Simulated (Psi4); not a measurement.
## MP2, SCS-MP2 and SOS-MP2 from spin components

System: C$_{5}$H$_{11}$N, singlet, geometry from GFN2-xTB. Level: MP2/STO-3G (Psi4). Sums are taken with unrounded values, so a last digit can differ.

The Psi4 input:
```
memory 2 GB

molecule mol {
0 1
C     2.386969    0.327660    0.054398
C     1.078264    0.069899    0.790727
C     0.024203   -0.550016   -0.122763
C    -0.655650    0.434857   -1.089784
C    -1.893884    0.324259   -0.192089
N    -1.280707   -0.812667    0.499270
H     2.227346    0.995663   -0.788869
H     3.116506    0.782070    0.720692
H     2.799064   -0.605488   -0.323153
H     0.693837    1.008350    1.199558
H     1.258519   -0.611614    1.626912
H     0.429997   -1.456517   -0.586642
H    -0.203030    1.421500   -1.151567
H    -0.803649    0.036841   -2.089437
H    -2.065692    1.211083    0.428098
H    -2.829318    0.052133   -0.685926
H    -1.298045   -0.785301    1.512512
}

set {
  basis sto-3g
  reference rhf
  freeze_core true
}

energy('mp2')
print_variables()
```

It gave an SCF energy of -247.167648 Eh, a same-spin correlation energy of -0.034507 Eh and an opposite-spin one of -0.263973 Eh.

Problem. Work out the MP2, SCS-MP2 (6/5 and 1/3) and SOS-MP2 (1.3 and 0) correlation and total energies.

Solution. MP2: -0.263973 + (-0.034507) = -0.298481 Eh, total -247.466129 Eh, as the program printed. SCS-MP2: 1.2 × (-0.263973) + (-0.034507)/3 = -0.328270 Eh, total -247.495919 Eh. SOS-MP2: 1.3 × (-0.263973) = -0.343165 Eh, total -247.510813 Eh. Opposite spins carry 88 % of the MP2 correlation; same-spin pairs are already kept apart by exchange.
